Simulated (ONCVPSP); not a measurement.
## Scattering properties, ONCV potential for V

- Element: V
- Generator: ONCVPSP 4.0.1
- Type: optimised norm-conserving Vanderbilt (ONCV)
- Functional: PBEsol
- Relativity: scalar-relativistic
- Frozen core: [Ne]
- Valence charge: 13
- Reference configuration: 3s2 3p6 3d2 (charge +3)
- Partial waves: 3s: rc 0.90 bohr, ncon 4, nbas 8, qcut 6 1/bohr, 2 projectors, debl 1.4 Ha; 3p: rc 1.60 bohr, ncon 4, nbas 9, qcut 10.9 1/bohr, 3 projectors, debl 0.3 Ha; 3d: rc 1.65 bohr, ncon 4, nbas 9, qcut 9.2 1/bohr, 2 projectors, debl 1 Ha
- Local potential: polynomial inside 0.90 bohr (lpopt 5, dvloc0 0 Ha)
- Core correction: none

In the s channel the program set the typed energies aside and used -3.806, 0.250 Ha. In the p channel the program set the typed energies aside and used -2.836, 0.250, 0.550 Ha. In the d channel the program set the typed energies aside and used -1.356, 0.250 Ha.

The phase is arctan(r·R′/R) of the radial function R(r), unwrapped; energies in Ha, scanned from -5 to 5 Ha. A pole is an energy at which the radial function vanishes at the test radius. The pseudo phase is shifted by a multiple of π to meet the all-electron one at the reference energy, and phase errors are pseudo minus all-electron; the curves can meet again beyond the range given. Levels narrower than the energy grid can be missing from the lists of poles.

```tsv
channel	radius (bohr)	reference energy (Ha)	poles, all-electron	poles, pseudo	unbroken range about the reference energy with phases within 0.05 rad	phase error 1 Ha above the reference energy (rad)
s	0.92	-3.81	3.53	3.52	the whole range	-0.000
p	1.63	-2.84	-2.36	-2.36	the whole range	-0.000
d	1.68	-1.36	-0.80	-0.80	the whole range	-0.000
```

Phases in the p channel:

```
E (Ha)  all-electron  pseudo
 -4.96         1.184   1.184
 -4.72         1.148   1.148
 -4.48         1.099   1.099
 -4.24         1.029   1.029
 -4.00         0.919   0.919
 -3.76         0.724   0.724
 -3.52         0.324   0.324
 -3.28        -0.403  -0.403
 -3.04        -1.020  -1.020
 -2.80        -1.325  -1.325
 -2.56        -1.485  -1.485
 -2.32        -1.586  -1.586
 -2.08        -1.659  -1.659
 -1.84        -1.718  -1.718
 -1.60        -1.772  -1.772
 -1.36        -1.824  -1.824
 -1.12        -1.880  -1.880
 -0.88        -1.942  -1.942
 -0.64        -2.017  -2.017
 -0.40        -2.112  -2.112
 -0.16        -2.239  -2.239
  0.08        -2.415  -2.415
  0.32        -2.666  -2.666
  0.56        -3.002  -3.002
  0.80        -3.379  -3.379
  1.04        -3.709  -3.709
  1.28        -3.951  -3.951
  1.52        -4.121  -4.121
  1.76        -4.240  -4.240
  2.00        -4.327  -4.327
  2.24        -4.393  -4.393
  2.48        -4.444  -4.444
  2.72        -4.486  -4.486
  2.96        -4.520  -4.520
  3.20        -4.549  -4.549
  3.44        -4.574  -4.574
  3.68        -4.595  -4.595
  3.92        -4.614  -4.614
  4.16        -4.632  -4.632
  4.40        -4.647  -4.647
  4.64        -4.662  -4.662
  4.88        -4.676  -4.676
```

The ONCVPSP run behind this took 4.7 s on one thread (processor not recorded).
